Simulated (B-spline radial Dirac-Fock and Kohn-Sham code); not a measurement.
## Core and valence levels of Nb⁴⁺

System: niobium as Nb⁴⁺, [Kr] 4d1, inside a Watson sphere of charge -4 and radius 1.8 Å (a model of the Madelung potential; inside it an electron's potential energy is raised by 32.0 eV); nuclear rms radius 4.324 fm (A = 93).

Input of the calculation (task.json; shells as n, l, electrons):

```json
{"items": [{
  "Z": 41,
  "q": 4,
  "cfg": [[1, 0, 2], [2, 0, 2], [2, 1, 6], [3, 0, 2], [3, 1, 6], [3, 2, 10], [4, 0, 2], [4, 1, 6], [4, 2, 1]],
  "A": 93,
  "rrms": 4.324,
  "watson": [-4, 1.8],
  "do": ["binding"]
}]}
```

Run with: `python xray_run.py task.json out`

Calculated with a radial finite-basis atomic code, using Dirac-Fock ΔSCF + Breit + QED. The model has no electron correlation. Energies are counted from the vacuum level.

All terms are in eV, carry their sign (relaxation lowers the binding energy) and add up to the binding energy; ⟨r⟩ is the mean radius of the orbital in the initial state.

```
subshell  −ε (Koopmans)  relaxation   Gaunt  retardation  self-energy  vacuum polarisation  binding energy  ⟨r⟩ (bohr)
       K        19115.6      -54.53  -36.26         2.67       -18.83                 2.15         19010.8       0.036
      L1         2760.7      -26.48   -2.92         0.13        -2.15                 0.23          2729.5       0.157
      L2         2525.7      -29.33   -5.37         0.59         0.21                -0.01          2491.8       0.135
      L3         2429.3      -28.62   -3.82         0.67         0.01                -0.02          2397.5       0.139
      M1          505.3       -7.99   -0.34         0.00        -0.39                 0.04           496.6       0.440
      M2          415.3       -8.20   -0.69         0.07         0.04                 0.00           406.5       0.436
      M3          399.1       -7.93   -0.43         0.09         0.01                 0.00           390.8       0.446
      M4          240.9       -8.81   -0.11         0.00         0.04                 0.00           232.0       0.429
      M5          237.9       -8.70    0.00         0.00         0.03                 0.00           229.2       0.433
      N1          85.96       -1.16   -0.04         0.00        -0.06                 0.01           84.70       1.143
      N2          57.12       -1.05   -0.08         0.01         0.01                 0.00           56.00       1.240
      N3          54.73       -0.99   -0.04         0.01         0.00                 0.00           53.71       1.264
    N4,5          17.82       -0.42    0.01         0.00         0.00                 0.00           17.42       1.630
```

For the deepest level, K (1s), the Breit terms make up -0.177 % of the binding energy, QED -0.088 % and orbital relaxation -0.287 %.

Spin-orbit splittings: 2p 94.28 eV, 3p 15.72 eV, 3d 2.77 eV, 4p 2.30 eV.
